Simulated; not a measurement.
Isomers of C5H14Sn (singlet), relaxed with r2SCAN-D4/def2-SVP; total energies from the program at RPA@PBE/def2-TZVP.

```csv
isomer,description,energy (Eh)
A,SnH2Me(nBu) (C5H14Sn),-412.76393
B,SnH2Me(tBu) (C₅H₁₄Sn),-412.76666
C,SnEtMe3 (C₅H₁₄Sn),-412.78449
```

In the def2 sets Sn takes a core potential; there is no spin–orbit coupling. Correlated methods freeze 9 core orbitals; core or outer-core shells of Sn are correlated, in sets that lack core-valence functions.

**Question.** Work out the relative energies (1 Eh = 2625.5 kJ/mol) and the Boltzmann populations at 1200 K from electronic energies alone (R = 8.314 J/mol/K).

**Answer.** ΔE: A 54.0, B 46.8, C 0.0 kJ/mol. RT = 9.98 kJ/mol. Factors exp(−ΔE/RT): A 0.00447, B 0.00919, C 1; sum 1.014. Populations: A 0.4 %, B 0.9 %, C 98.7 %. Zero-point energy, vibrational entropy and symmetry numbers are left out and can shift these; an error of 4 kJ/mol changes a ratio by a factor of 1.5. Over the other density-functional and correlated levels in def2 sets, the gap between C and B ranges from 24 to 53 kJ/mol.

Time and hardware: 3 timed runs behind this (inputs of 20 atoms) took 12 to 13 s of wall time each, on 4 threads of Arm Neoverse V2. Launch command: `dft run in.yaml --threads 4 --pin off --events-out ev --progress --plain --max-ram 4787MiB`. The hosts were shared with other jobs. The program was a development build.
